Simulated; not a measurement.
Problem. All-electron atom: Fm3+ in [Rn] 5f11. All-electron calculation, scalar-relativistic Kohn-Sham, Slater X-alpha with alpha = 0.679, spin-unpolarised, spherical densities, finite nucleus; Fermi nuclear charge, rms radius 5.89 fm (estimated from 0.836 A^(1/3) + 0.57 fm). Program: a radial shooting solver on a logarithmic mesh with Libxc functionals. Some entries of the table are withheld. Estimate them.

orbital  occ.  eigenvalue (hartree)  <r> (bohr)
1s          2             -5237.040     0.01201
2s          2             -1013.024     0.05035
2p          6             -814.9907     0.04812
3s          2             -263.2111      0.1302
3p          6             -209.2680      0.1364
3d         10             -168.2605      0.1246
4s          2             -70.92883         (1)
4p          6             -53.36383      0.3049
4d         10             -37.75131      0.3150
4f         14             -21.94987         (2)
5s          2             -17.12462         (3)
5p          6             -11.46493      0.6425
5d         10              -6.10639         (4)
6s          2                   (5)       1.238
6p          6              -1.91286         (6)
5f         11              -1.23909       1.062

Solution. 
(1) 4s <r> (bohr): 0.2795
(2) 4f <r> (bohr): 0.3046
(3) 5s <r> (bohr): 0.5662
(4) 5d <r> (bohr): 0.7416
(5) 6s eigenvalue (hartree): -3.24274
(6) 6p <r> (bohr): 1.552

Time and hardware: the run behind this took 0.18 s of wall time on one thread (processor not recorded).
